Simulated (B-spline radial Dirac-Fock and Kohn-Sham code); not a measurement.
Model: a relativistic independent-particle model: LDA orbitals of the hole state, radiative multipoles to third order, Auger rates from the Coulomb interaction with a continuum orbital, Dirac-Fock energies. Program: a B-spline atomic structure program.

Question: A single inner-shell vacancy in a neutral atom gives this computed emission spectrum. Which element, which hole, and which lines?

| energy (eV) | relative intensity |
| --- | --- |
| 13137.2 | 7.5 |
| 15419.6 | 11.4 |
| 15656.4 | 100.0 |
| 18084.7 | 1.9 |
| 18909.6 | 2.3 |
| 18969.4 | 21.6 |
| 19776.9 | 4.5 |

Answer: Californium (Z = 98), hole in L3 (2p3/2). In order of rising energy the lines are Lℓ (L3-M1), Lα2 (L3-M4), Lα1 (L3-M5), Lβ6 (L3-N1), Lβ15 (L3-N4), Lβ2 (L3-N5), Lβ5 (L3-O5).
